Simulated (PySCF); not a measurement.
How PBE and CAM-B3LYP compare on the dipole moment of molecules with a metal or metalloid centre.

Values in D, from PySCF. Where two bases are given, the first is that of PBE. CAM-B3LYP is a level with its own limits.

```json
[
 {"system": "C[SiH2][NH][GeH3] singlet", "basis": "def2-TZVP", "PBE": "0.55", "CAM-B3LYP": "0.57", "PBE − CAM-B3LYP": "-0.02"},
 {"system": "B(Vi)2(NMe2) singlet", "basis": "def2-SVP", "PBE": "1.71", "CAM-B3LYP": "1.51", "PBE − CAM-B3LYP": "0.20"},
 {"system": "B(OH)2(nBu) singlet", "basis": "def2-SVP", "PBE": "2.79", "CAM-B3LYP": "2.87", "PBE − CAM-B3LYP": "-0.08"},
 {"system": "Ga(Me)(OH)2(HOMe) singlet", "basis": "def2-TZVP", "PBE": "1.44", "CAM-B3LYP": "1.45", "PBE − CAM-B3LYP": "-0.01"},
 {"system": "Al(All)(F)2 singlet", "basis": "def2-TZVP", "PBE": "1.96", "CAM-B3LYP": "2.01", "PBE − CAM-B3LYP": "-0.05"},
 {"system": "Al(H)2(OH)(MeCN) singlet", "basis": "def2-TZVP", "PBE": "7.92", "CAM-B3LYP": "8.24", "PBE − CAM-B3LYP": "-0.32"},
 {"system": "Si(F)(H)2(tBu) singlet", "basis": "def2-SVP", "PBE": "1.64", "CAM-B3LYP": "1.75", "PBE − CAM-B3LYP": "-0.11"},
 {"system": "Se(OH)(SH) singlet", "basis": "def2-TZVP", "PBE": "0.56", "CAM-B3LYP": "0.63", "PBE − CAM-B3LYP": "-0.07"},
 {"system": "Mg(Me)(OSiH3) singlet", "basis": "def2-TZVP", "PBE": "2.11", "CAM-B3LYP": "1.86", "PBE − CAM-B3LYP": "0.25"},
 {"system": "Ge(H)2(Et)(NH2) singlet", "basis": "def2-TZVP", "PBE": "0.63", "CAM-B3LYP": "0.66", "PBE − CAM-B3LYP": "-0.03"},
 {"system": "Si(Cl)(F)(SeH)2 singlet", "basis": "def2-TZVP", "PBE": "1.80", "CAM-B3LYP": "1.90", "PBE − CAM-B3LYP": "-0.11"},
 {"system": "Si(H)(Et)(Vi)(OMe) singlet", "basis": "def2-SVP", "PBE": "0.76", "CAM-B3LYP": "0.91", "PBE − CAM-B3LYP": "-0.16"},
 {"system": "N[SiH2]N[Si](F)(F)F singlet", "basis": "def2-TZVP", "PBE": "3.68", "CAM-B3LYP": "3.75", "PBE − CAM-B3LYP": "-0.07"},
 {"system": "Sn(Br)(OH) singlet", "basis": "def2-TZVP", "PBE": "1.75", "CAM-B3LYP": "2.05", "PBE − CAM-B3LYP": "-0.30"},
 {"system": "Si(Cl)(Br)(OH)(NH2) singlet", "basis": "def2-TZVP", "PBE": "2.99", "CAM-B3LYP": "3.07", "PBE − CAM-B3LYP": "-0.08"},
 {"system": "Se(F)(SiH3) singlet", "basis": "def2-TZVP", "PBE": "1.90", "CAM-B3LYP": "2.24", "PBE − CAM-B3LYP": "-0.34"},
 {"system": "In(H)2(SH) singlet", "basis": "def2-TZVP", "PBE": "1.48", "CAM-B3LYP": "1.72", "PBE − CAM-B3LYP": "-0.24"},
 {"system": "B(OH)(OMe)(tBu) singlet", "basis": "def2-SVP", "PBE": "1.80", "CAM-B3LYP": "2.06", "PBE − CAM-B3LYP": "-0.26"},
 {"system": "C[Si](O)(O)S[SiH3] singlet", "basis": "def2-TZVP", "PBE": "1.07", "CAM-B3LYP": "1.15", "PBE − CAM-B3LYP": "-0.08"},
 {"system": "Mg(F)(Et) singlet", "basis": "def2-TZVP", "PBE": "2.19", "CAM-B3LYP": "2.11", "PBE − CAM-B3LYP": "0.08"},
 {"system": "CB(C)C#C[Si](Cl)(Cl)Cl singlet", "basis": "def2-TZVP", "PBE": "1.78", "CAM-B3LYP": "1.84", "PBE − CAM-B3LYP": "-0.06"},
 {"system": "N[SiH2]/C=C/[SiH3] singlet", "basis": "def2-TZVP", "PBE": "1.47", "CAM-B3LYP": "1.42", "PBE − CAM-B3LYP": "0.05"},
 {"system": "C[Si](C)(C)/C=C/[SiH3] singlet", "basis": "def2-SVP", "PBE": "0.85", "CAM-B3LYP": "0.74", "PBE − CAM-B3LYP": "0.11"},
 {"system": "C[SiH2]NB(O)O singlet", "basis": "def2-TZVP", "PBE": "3.39", "CAM-B3LYP": "3.60", "PBE − CAM-B3LYP": "-0.21"}
]
```

The mean difference from CAM-B3LYP is -0.08 D (median -0.07) and the mean absolute one 0.14 D (median 0.09); PBE lies above in 5 and below in 19 of 24 cases. It is closest for Ga(Me)(OH)2(HOMe) singlet (-0.01), C[SiH2][NH][GeH3] singlet (-0.02), Ge(H)2(Et)(NH2) singlet (-0.03) and furthest off for Se(F)(SiH3) singlet (-0.34), Al(H)2(OH)(MeCN) singlet (-0.32), Sn(Br)(OH) singlet (-0.30).
